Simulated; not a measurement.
Correlation energies from several functionals, in hartree. Species: Ba2+ [Xe]; Ir4+ [Xe] 4f14 5d5; Be+ [He] 2s1; Ne3+ [He] 2s2 2p3; Sc3+ [Ar]. All-electron calculation, non-relativistic Kohn-Sham, exchange-only B88, spin-polarised, spherical densities, point nucleus. Program: a radial shooting solver on a logarithmic mesh with Libxc functionals. Every spin shell is full or empty, so the densities are truly spherical. Functionals are evaluated on that one density, not self-consistently.

| functional | Ba2+ | Ir4+ | Be+ | Ne3+ | Sc3+ |
|---|---|---|---|---|---|
| PW92 | -5.2965 | -7.7143 | -0.17269 | -0.51003 | -1.5504 |
| PZ | -5.2972 | -7.7139 | -0.17190 | -0.50109 | -1.5474 |
| Chachiyo | -5.2295 | -7.6264 | -0.16928 | -0.49333 | -1.5246 |
| LYP | -2.7931 | -3.9832 | -0.061515 | -0.22683 | -0.80267 |
| PW91 | -3.2140 | -4.8393 | -0.061822 | -0.22491 | -0.82797 |
| TPSS | -2.9769 | -4.4983 | -0.051946 | -0.20424 | -0.75759 |
| r2SCAN | -2.9839 | -4.5442 | -0.050313 | -0.20251 | -0.74485 |
| Tao-Mo | -2.8781 | -4.3993 | -0.036968 | -0.17223 | -0.69914 |

Time and hardware: 5 timed runs behind this took 0.05 to 0.19 s of wall time each (median 0.09 s), on one thread (processor not recorded).
